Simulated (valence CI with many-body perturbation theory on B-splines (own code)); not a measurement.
Values are calculated unless marked as measured or tabulated.
# Lr XCI: what the settings do

Level of theory: valence CI with perturbative core correlation (CI+MBPT): three valence electrons over a frozen Dirac-Fock core [Ne], radial functions for each j: 6 s, 6 p, 5 d, 3 f, 1 g, with the one-electron correlation potential Σ1, the two-electron term Σ2, the three-electron term Σ3, Breit, model QED; selected CI, second order for the rest, scaled by the run's own slope (own B-spline code, finite nucleus).

The last digits are not significant, and no measured levels were compared; by estimate large intervals hold to a few tenths of a per cent, small ones and those within an open d or f shell to about a per cent.

The reference run has the lowest level (3s^2 3p1/2) J=1/2 and an ionisation energy of 15576.2 eV. Its largest variational space holds 2878 state functions.

Levels are named by their leading jj configuration (3d3/2^4 stands for four electrons in 3d with j = 3/2), which in mixed levels can hold well under half, so a name can repeat and another be missing. Letters in brackets count levels of one name in rising energy.

Changed runs:
A. size limit of the variational space 10000 → 1500; highest l in the core sums 6 → 4
B. selection threshold (hartree) 2e-08 → 1e-06
C. box radius (bohr) 0.92624 → 0.95
D. correlating orbitals by l 3 3 3 2 1 → 2 2 1 1 0; natural orbitals for correlation on → off (bad on purpose)

Excitation energies of the reference run in cm⁻¹, and shifts in cm⁻¹:

| Level | Reference | A | B | C | D |
| --- | --- | --- | --- | --- | --- |
| (3s 3p1/2^2) J=1/2 | 2380480 | -69 | 0 | 0 | -195 |
| (3s^2 3p3/2) J=3/2 | 15326300 | +33 | 0 | -0.1 | -1804 |
| (3s 3p1/2 3p3/2) J=3/2 [a] | 17294200 | -38 | 0 | 0 | -3128 |
| (3s 3p1/2 3p3/2) J=5/2 | 17529700 | -36 | 0 | 0 | -2628 |
| (3s 3p1/2 3p3/2) J=3/2 [b] | 17703200 | -101 | -0.1 | -0.1 | -2291 |
| (3s 3p1/2 3p3/2) J=1/2 | 17904700 | -35 | 0 | 0 | -1908 |
| (3s^2 3d3/2) J=3/2 | 18302700 | -154 | -0.1 | -0.1 | -713 |
| (3s 3p1/2 3d3/2) J=3/2 [a] | 19856900 | -278 | -0.1 | -0.1 | -3203 |
| (3s 3p1/2 3d3/2) J=5/2 | 20111400 | -292 | -0.1 | -0.1 | -2625 |
| (3p1/2^2 3p3/2) J=3/2 | 20134500 | -173 | -0.1 | 0 | -2440 |
| (3s 3p1/2 3d3/2) J=1/2 | 20477000 | -291 | -0.1 | -0.1 | -1573 |
| (3s 3p1/2 3d3/2) J=3/2 [b] | 20660800 | -237 | 0 | 0 | -1327 |
| Ionisation energy (eV) | 15576.2 | +0.017 | 0 | 0 | -0.7 |

Timing: 5 timed runs behind this took 15 to 23 s of wall time each (median 21 s), on one thread of Intel Xeon Platinum 8175M (Skylake/Cascade Lake). The hosts were shared, so the times are rough.
